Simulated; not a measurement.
All-electron atom: At79+ in [He] 2s2 2p2 (the NIST ground configuration).

Calculated with a radial shooting solver on a logarithmic mesh with Libxc functionals: scalar-relativistic Kohn-Sham, LDA (Slater exchange, Perdew-Wang correlation), spin-unpolarised, spherical densities, point nucleus.

Energy parts (hartree):
part                       energy
total                 -11761.7367
kinetic                14481.0603
electron-nucleus      -26563.7519
Hartree                  417.6470
exchange-correlation     -96.6922

Orbitals (lengths in bohr, moments of r in powers of bohr):
[
 {"orbital": "1s", "occ.": "2", "eigenvalue (hartree)": "-3876.891", "<r^2>": "0.0003233"},
 {"orbital": "2s", "occ.": "2", "eigenvalue (hartree)": "-950.8713", "<r^2>": "0.004610"},
 {"orbital": "2p", "occ.": "2", "eigenvalue (hartree)": "-860.2788", "<r^2>": "0.003887"}
]

The highest occupied level is 2p at -23409 eV. Summed over all electrons, <r^2> = 0.01764 bohr^2, which gives a Langevin (diamagnetic) susceptibility term of -0.014 x 10^-6 cm^3/mol. For comparison, the ionisation energy in NIST's Atomic Spectra Database is 25580 eV (theoretical). In exact Kohn-Sham theory the highest level is minus the ionisation energy, but local and semilocal functionals leave it too shallow, through self-interaction and a potential that decays too fast; potentials with the right tail come closer. The density falls to 0.001 e/bohr^3 at r = 0.26 bohr.

Beside tabulated values, note that spin-unpolarised runs miss the spin-polarisation part of the exchange energy of open shells, and scalar-relativistic runs lack spin-orbit coupling.

Timing: the run behind this took 0.03 s of wall time on one thread (processor not recorded).
